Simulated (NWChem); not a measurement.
System: CH7AlS; SMILES of its parts S.[CH3][AlH2]

Input file for NWChem:

```
start job
memory heap 200 mb stack 900 mb global 1100 mb
geometry units angstroms noautoz
  Al    -0.780887    -0.806465    -0.000738
  H     -1.598252    -0.650707     1.380129
  H     -1.582848    -0.640148    -1.389434
  C      0.928112    -1.813291     0.005543
  H      1.549280    -1.618421    -0.895022
  H      0.726634    -2.907276     0.014462
  H      1.550546    -1.604670     0.902195
  S      0.119934     1.626148     0.012445
  H      1.051754     1.475783     0.997496
  H      1.058447     1.483446    -0.967474
end
basis spherical
  Al library 6-311g**
  H library 6-311g**
  C library 6-311g**
  S library 6-311g**
end
dft
  xc xpbe96 cpbe96
  iterations 150
  mulliken
end
task dft energy
```

Parts of the log:

```
             Northwest Computational Chemistry Package (NWChem) 7.3.0
             --------------------------------------------------------

 C1  symmetry detected

                             Geometry "geometry" -> ""
                             -------------------------

 Output coordinates in angstroms (scale by  1.889725989 to convert to a.u.)

  No.       Tag          Charge          X              Y              Z
 ---- ---------------- ---------- -------------- -------------- --------------
    1 Al                  13.0000    -0.77459946    -0.81917346     0.00002027
    2 H                    1.0000    -1.58576196    -0.66735627     1.38497756
    3 H                    1.0000    -1.58605068    -0.66581049    -1.38464796
    4 C                    6.0000     0.94481004    -1.80813584    -0.00009667
    5 H                    1.0000     1.55883657    -1.60979667    -0.90479237
    6 H                    1.0000     0.75479995    -2.90412253     0.01352156
    7 H                    1.0000     1.57007029    -1.59008087     0.89233443
    8 S                   16.0000     0.10087517     1.62271155     0.00019025
    9 H                    1.0000     1.03973909     1.48531398     0.98043515
   10 H                    1.0000     1.03529681     1.48653812    -0.98455579

 Effective nuclear repulsion energy (a.u.)     138.8821253240

  pbe96 is a nonlocal functional; adding pw91lda local functional.

                                 NWChem DFT Module
                                 -----------------

 Summary of "ao basis" -> "ao basis" (spherical)
 ------------------------------------------------------------------------------
       Tag                 Description            Shells   Functions and Types
 ---------------- ------------------------------  ------  ---------------------
 Al                         6-311g**                12       26   6s5p1d
 H                          6-311g**                 4        6   3s1p
 C                          6-311g**                 8       18   4s3p1d
 S                          6-311g**                12       26   6s5p1d

            General Information
            -------------------
          SCF calculation type: DFT
          Wavefunction type:  closed shell.
          No. of atoms     :    10
          No. of electrons :    42
           Alpha electrons :    21
            Beta electrons :    21
          Charge           :     0
          Spin multiplicity:     1
          Use of symmetry is: off; symmetry adaption is: off
          Maximum number of iterations: 150
          AO basis - number of functions:   112
                     number of shells:    60
          Convergence on energy requested:  1.00D-06
          Convergence on density requested:  1.00D-05
          Convergence on gradient requested:  5.00D-04

              XC Information
              --------------
          PerdewBurkeErnzerhof Exchange Functional  1.000
            Perdew 1991 LDA Correlation Functional  1.000 local
           PerdewBurkeErnz. Correlation Functional  1.000 non-local

             Grid Information
             ----------------
          Grid used for XC integration:  medium
          Radial quadrature: Mura-Knowles
          Angular quadrature: Lebedev.
          Tag              B.-S. Rad. Rad. Pts. Rad. Cut. Ang. Pts.
          ---              ---------- --------- --------- ---------
          Al                  1.25       88          11.0       590
          H                   0.35       45          13.0       434
          C                   0.70       49          11.0       434
          S                   1.00       88          12.0       590
          Grid pruning is: on
          Number of quadrature shells:   540
          Spatial weights used:  Erf1

      Superposition of Atomic Density Guess
      -------------------------------------

 Sum of atomic energies:        -680.52047869

      Non-variational initial energy
      ------------------------------

 Total energy =    -681.517190
 1-e energy   =   -1215.884914
 2-e energy   =     395.485599
 HOMO         =      -0.340224
 LUMO         =       0.032368

     ---------------------------------------------
      Total Density - Mulliken Population Analysis
     ---------------------------------------------

    Atom       Charge   Shell Charges
 -----------   ------   -------------------------------------------------------
    1 Al  13    12.36   0.79  1.18  0.99  1.00  0.77  0.36  2.11  3.82  0.48  0.65  0.09  0.12
    2 H    1     1.26   0.23  0.62  0.40  0.01
    3 H    1     1.26   0.23  0.62  0.40  0.01
    4 C    6     6.99   1.10  0.89  0.62  0.82  1.67  0.58  1.28  0.02
    5 H    1     0.81   0.23  0.43  0.12  0.02
    6 H    1     0.81   0.23  0.43  0.12  0.02
    7 H    1     0.81   0.23  0.43  0.12  0.02
    8 S   16    16.19   0.77  1.19  0.95  1.04  1.06  0.81  1.84  4.06  0.95  2.72  0.76  0.03
    9 H    1     0.77   0.19  0.44  0.12  0.03
   10 H    1     0.77   0.19  0.44  0.12  0.03

   convergence    iter        energy       DeltaE   RMS-Dens  Diis-err
 ---------------- ----- ----------------- --------- --------- ---------
 d= 0,ls=0.0,diis     1   -682.5184542834 -8.21D+02  6.59D-03  1.32D+00
 d= 0,ls=0.0,diis     2   -682.5441292293 -2.57D-02  5.37D-03  1.91D-01
 d= 0,ls=0.0,diis     3   -682.5416333879  2.50D-03  2.61D-03  2.43D-01
 d= 0,ls=0.0,diis     4   -682.5726841705 -3.11D-02  5.35D-04  4.85D-03
 d= 0,ls=0.0,diis     5   -682.5734855142 -8.01D-04  8.75D-05  1.16D-04
  Resetting Diis
 d= 0,ls=0.0,diis     6   -682.5735029779 -1.75D-05  2.20D-05  6.98D-06
 d= 0,ls=0.0,diis     7   -682.5735038953 -9.17D-07  1.03D-05  6.04D-07
 d= 0,ls=0.0,diis     8   -682.5735038387  5.66D-08  6.29D-06  1.01D-06

         Total DFT energy =     -682.573503838702
      One electron energy =    -1218.950895236996
           Coulomb energy =      449.424724314245
    Exchange-Corr. energy =      -51.929458239980
 Nuclear repulsion energy =      138.882125324028

 Numeric. integr. density =       42.000013192255

                       DFT Final Molecular Orbital Analysis
                       ------------------------------------

 Vector   19  Occ=2.000000D+00  E=-2.778751D-01
              MO Center= -2.6D-01,  5.2D-01,  1.0D-03, r^2= 4.4D+00
   Bfn.  Coefficient  Atom+Function         Bfn.  Coefficient  Atom+Function
  ----- ------------  ---------------      ----- ------------  ---------------
    91      0.493076   8 S  py               94      0.228956   8 S  py
    88      0.221844   8 S  py                5      0.212586   1 Al s
    85     -0.157045   8 S  py               28      0.106633   2 H  s
    34      0.106422   3 H  s                 4     -0.103561   1 Al s
     6      0.103597   1 Al s                46      0.097012   4 C  py

 Vector   20  Occ=2.000000D+00  E=-2.348306D-01
              MO Center= -1.3D+00, -6.9D-01, -2.3D-03, r^2= 3.0D+00
   Bfn.  Coefficient  Atom+Function         Bfn.  Coefficient  Atom+Function
  ----- ------------  ---------------      ----- ------------  ---------------
    28      0.233345   2 H  s                34     -0.233843   3 H  s
    18      0.204187   1 Al pz               29      0.198420   2 H  s
    35     -0.198989   3 H  s                15      0.173729   1 Al pz
    27      0.140457   2 H  s                33     -0.140762   3 H  s
    12     -0.106293   1 Al pz                9     -0.068949   1 Al pz

 Vector   21  Occ=2.000000D+00  E=-2.298753D-01
              MO Center=  1.5D-02, -1.3D+00,  2.0D-03, r^2= 3.1D+00
   Bfn.  Coefficient  Atom+Function         Bfn.  Coefficient  Atom+Function
  ----- ------------  ---------------      ----- ------------  ---------------
    45      0.236073   4 C  px               49      0.218052   4 C  px
    48     -0.176095   4 C  s                16     -0.161689   1 Al px
    13     -0.159283   1 Al px               41      0.159903   4 C  px
    50     -0.151760   4 C  py               46     -0.144464   4 C  py
    29      0.125252   2 H  s                35      0.124604   3 H  s

 Vector   22  Occ=0.000000D+00  E=-5.761518D-02
              MO Center=  3.7D-01,  1.5D+00, -5.3D-04, r^2= 3.2D+00
   Bfn.  Coefficient  Atom+Function         Bfn.  Coefficient  Atom+Function
  ----- ------------  ---------------      ----- ------------  ---------------
   103     -0.943408   9 H  s               109      0.943301  10 H  s
    95      0.920470   8 S  pz               92      0.556890   8 S  pz
   102     -0.298185   9 H  s               108      0.298273  10 H  s
    89      0.168533   8 S  pz               99      0.142557   8 S  d  1
    21     -0.131718   1 Al pz               86     -0.124075   8 S  pz

 Vector   23  Occ=0.000000D+00  E=-4.497561D-02
              MO Center=  4.7D-01,  1.2D+00, -6.1D-04, r^2= 5.6D+00
   Bfn.  Coefficient  Atom+Function         Bfn.  Coefficient  Atom+Function
  ----- ------------  ---------------      ----- ------------  ---------------
    80      1.124183   8 S  s               103     -0.812311   9 H  s
   109     -0.811402  10 H  s                93      0.506353   8 S  px
    90      0.384187   8 S  px               79      0.287490   8 S  s
    20     -0.245609   1 Al py               94     -0.186310   8 S  py
    19     -0.182503   1 Al px               78     -0.157891   8 S  s

 Vector   24  Occ=0.000000D+00  E=-1.103015D-02
              MO Center= -5.7D-01, -7.7D-01, -8.5D-04, r^2= 6.9D+00
   Bfn.  Coefficient  Atom+Function         Bfn.  Coefficient  Atom+Function
  ----- ------------  ---------------      ----- ------------  ---------------
    20      0.762335   1 Al py               93      0.701750   8 S  px
   103     -0.662103   9 H  s               109     -0.664180  10 H  s
    17      0.575717   1 Al py                6      0.501483   1 Al s
    94      0.383609   8 S  py               48      0.356371   4 C  s
    90      0.271845   8 S  px               71     -0.269778   7 H  s

     ---------------------------------------------
      Total Density - Mulliken Population Analysis
     ---------------------------------------------

    Atom       Charge   Shell Charges
 -----------   ------   -------------------------------------------------------
    1 Al  13    12.51   0.79  1.18  0.97  1.02  0.77  0.31  2.14  3.76  0.63  0.70  0.10  0.13
    2 H    1     1.19   0.24  0.56  0.39  0.01
    3 H    1     1.19   0.24  0.56  0.39  0.01
    4 C    6     6.69   1.10  0.88  0.64  0.74  1.52  0.59  1.20  0.02
    5 H    1     0.88   0.27  0.45  0.13  0.02
    6 H    1     0.86   0.27  0.45  0.12  0.02
    7 H    1     0.88   0.27  0.45  0.13  0.02
    8 S   16    16.07   0.77  1.19  0.93  1.06  1.12  0.82  1.86  4.01  1.05  2.59  0.61  0.05
    9 H    1     0.87   0.24  0.51  0.08  0.03
   10 H    1     0.87   0.24  0.51  0.08  0.03

     -------------------------------------------
      Total Density - Lowdin Population Analysis
     -------------------------------------------

    Atom       Charge   Shell Charges
 -----------   ------   -------------------------------------------------------
    1 Al  13    12.74   0.90  1.08  0.94  1.01  0.51  0.34  2.29  3.48  0.74  0.91  0.32  0.21
    2 H    1     1.17   0.25  0.52  0.40  0.01
    3 H    1     1.17   0.25  0.52  0.40  0.01
    4 C    6     6.27   1.05  0.92  0.61  0.51  1.44  0.37  1.32  0.04
    5 H    1     0.99   0.26  0.44  0.21  0.07
    6 H    1     0.97   0.26  0.44  0.20  0.07
    7 H    1     0.99   0.26  0.44  0.21  0.07
    8 S   16    15.67   0.90  1.09  0.95  1.03  0.87  0.66  2.10  3.62  1.27  2.26  0.88  0.05
    9 H    1     1.01   0.25  0.47  0.21  0.08
   10 H    1     1.01   0.25  0.47  0.21  0.08

     Multipole analysis of the density
     ---------------------------------

     L   x y z        total         alpha         beta         nuclear
     -   - - -        -----         -----         ----         -------
     0   0 0 0     -0.000000    -21.000000    -21.000000     42.000000

     1   1 0 0      1.128095      0.564048      0.564048     -0.000000
     1   0 1 0      0.892188      0.446094      0.446094     -0.000000
     1   0 0 1     -0.001289     -0.000644     -0.000644     -0.000000

     2   2 0 0    -28.905829    -60.817426    -60.817426     92.729023
     2   1 1 0      2.110841      3.523842      3.523842     -4.936843
     2   1 0 1      0.001062     -0.000062     -0.000062      0.001185
     2   0 2 0    -26.562755   -172.781455   -172.781455    319.000154
     2   0 1 1     -0.004819      0.007472      0.007472     -0.019763
     2   0 0 2    -28.118665    -27.238541    -27.238541     26.358416
```

Level: PBE/6-311G** (spherical d). Structure relaxed at the PBE-D3(BJ)/def2-SVP level.
